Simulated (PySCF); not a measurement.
B(H)2(Me)(HOMe) (C2H9BO), SMILES BC.CO (of its parts, which are bonded in the computed structure), neutral, multiplicity 1.

Coordinates come from a PBE-D3(BJ)/def2-SVP optimisation. The structure was generated by enumeration; whether it is a known compound was not checked.

Level of theory: PBE/def2-TZVP run with PySCF.

```
Item                                                                                                            Value
---------------------------------------------------------------------------------------------  ----------------------
total energy                                                                                       -181.49854 hartree
highest occupied level                                                                                       -6.36 eV
lowest empty level                                                                                           -0.81 eV
orbital gap                                                                                                   5.56 eV
dipole moment                                                                                                  4.37 D
quadrupole, principal values (traceless, Buckingham form, about the centre of nuclear charge)   -5.66, 1.92, 3.74 D·Å
mean static polarisability                                                                       51.5 bohr³ (7.64 Å³)
polarisability, principal values                                                               48.0, 50.1, 56.4 bohr³
```
